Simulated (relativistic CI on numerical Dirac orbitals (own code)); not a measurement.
Radial Dirac CI calculation of No III.

Command:

```sh
python run_levels.py task.json out
```

Input:

```
atom No  Z=102  charge=2  electrons=100
nucleus A=259  rms_radius_fm=5.8989
hamiltonian dirac-coulomb  breit=on  qed=on  c_scale=1
orbitals kli  potential=per-configuration
slater_scale 1
correlation none
mixing on
grid step=0.0125 r_max=107.9
scf mixing=0.4 start=green max_iterations=150 tolerance=1e-10 node_fill=0.05
configurations
  [Rn] 5f14
  [Rn] 5f13 7s
  [Rn] 5f13 6d
  [Rn] 5f13 7p
  [Rn] 5f12 7s2
end
```

Output:

```
SCF 1: [Rn] 5f14
 iter      energy (Ha)   residual   last orbital (Ha)
    1    -36673.361834   3.31e+00     -3.54415
    2    -36735.283726   1.20e+00     -1.98716
    3    -36739.146343   4.87e-01     -1.70381
    4    -36739.893486   2.62e-01     -1.70072
    5    -36740.076859   8.08e-02     -1.64685
    6    -36740.077002   2.90e-02     -1.61778
    7    -36740.083343   1.52e-02     -1.62290
    8    -36740.087894   8.74e-04     -1.62905
    9    -36740.087829   5.52e-04     -1.62901
   10    -36740.087722   1.87e-05     -1.62879
   11    -36740.087718   4.09e-06     -1.62878
   12    -36740.087717   8.87e-07     -1.62878
   13    -36740.087717   5.51e-08     -1.62878
   14    -36740.087717   2.02e-09     -1.62878
   15    -36740.087717   1.47e-09     -1.62878
   16    -36740.087717   5.42e-10     -1.62878
   17    -36740.087717   1.75e-10     -1.62878
   18    -36740.087717   2.64e-11     -1.62878
SCF 2: [Rn] 5f13 7s
 iter      energy (Ha)   residual   last orbital (Ha)
    1    -36677.747586   3.20e+00     -1.35139
    2    -36734.987282   1.21e+00     -0.89202
    3    -36739.058582   4.72e-01     -0.78962
    4    -36739.807966   2.40e-01     -0.77150
    5    -36739.924016   7.39e-02     -0.75742
    6    -36739.920486   2.70e-02     -0.74840
    7    -36739.927431   3.95e-03     -0.75041
    8    -36739.929442   4.48e-03     -0.75101
    9    -36739.928517   3.07e-05     -0.75054
   10    -36739.928517   2.31e-05     -0.75054
      ... 37 steps not shown
SCF 5: [Rn] 5f12 7s2
 iter      energy (Ha)   residual   last orbital (Ha)
    1    -36681.584668   3.06e+00     -1.35139
    2    -36734.456109   1.22e+00     -0.91669
    3    -36738.745309   4.62e-01     -0.82172
    4    -36739.478133   1.90e-01     -0.81557
    5    -36739.544536   6.06e-02     -0.80408
    6    -36739.539979   2.21e-02     -0.79712
    7    -36739.546184   3.95e-04     -0.79956
    8    -36739.546828   2.24e-03     -0.79981
    9    -36739.546379   1.15e-04     -0.79954
   10    -36739.546352   8.99e-06     -0.79952
   11    -36739.546354   8.47e-07     -0.79953
   12    -36739.546354   4.82e-07     -0.79953
   13    -36739.546354   1.16e-08     -0.79953
   14    -36739.546354   1.60e-09     -0.79953
   15    -36739.546354   1.21e-10     -0.79953
   16    -36739.546354   5.48e-11     -0.79953
orbital energies (Ha): 5p3/2 -10.9360  5d3/2 -6.5175  5d5/2 -5.9325  6s -3.1539  6p1/2 -2.2435  6p3/2 -1.6288  5f5/2 -1.0834  5f7/2 -0.9989
configuration averages (Ha): Dirac-Coulomb, Breit, QED
  5f14                        -36740.087717   55.220324   39.652538
  5f13 7s                     -36739.928511   55.225116   39.654798
  5f13 6d                     -36739.844081   55.224412   39.653587
  5f13 7p                     -36739.714855   55.224958   39.653865
  5f12 7s2                    -36739.546354   55.230573   39.657464
levels: no., configuration, term, J, E (cm-1), weight
   1 5f14                   1S   0                0.0  1.00
   2 5f13 7s                3F*  4            28026.7  0.99
   3 5f13 7s                1F*  3            28780.0  0.53
   4 5f13 6d                3P*  2            36766.2  0.88
   5 5f13 6d                3H*  5            41701.1  0.54
   6 5f13 6d                3H*  6            44648.9  1.00
   7 5f13 6d                3D*  3            44670.5  0.58
   8 5f13 7s                3F*  2            45888.1  0.63
   9 5f13 6d                3F*  4            46767.1  0.44
  10 5f13 7s                3F*  3            47257.4  0.51
  11 5f13 6d                1D*  2            47588.8  0.37
  12 5f13 6d                3P*  1            47785.7  0.77
  13 5f13 6d                3F*  4            50127.2  0.46
  14 5f13 6d                1F*  3            50749.5  0.43
lowest total energy -36645.214953 Ha
end: converged
```

Against the reference input this run has: SCF tolerance 1e-10. The reference run ends at -36645.214953 Ha with Breit and QED terms. The change (SCF tolerance 1e-10) leaves the energy and the levels as they were.

With so few configurations and no correlation, terms lie too far apart (by 10 to 50 % or more near neutrality), their order can be wrong, and levels of other configurations are missing. Levels that differ in their count of f electrons can be misplaced by tens of thousands of cm⁻¹.

Run time about 0.79 s of CPU on one thread of Neoverse-V2 (shared host).
